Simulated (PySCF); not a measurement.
B(Me)2(OMe) (C3H9BO), SMILES COB(C)C.

Geometry: PBE0-D3(BJ)/def2-SVP. One conformer was computed; it need not be the lowest.

Vertical ionisation energy (IE) and electron affinity (EA) in eV. Rows of orbital energies are one-electron estimates. Where ΔSCF, EOM or ADC give a negative EA the extra electron is unbound and the value depends on the basis.

```json
[
 {"level": "−ε(HOMO), −ε(LUMO), ωB97X/def2-TZVP (PySCF)", "IE": "10.53", "EA": "-2.71"},
 {"level": "−ε(HOMO), −ε(LUMO), PBE/def2-TZVP (PySCF)", "IE": "6.61", "EA": "0.39"}
]
```
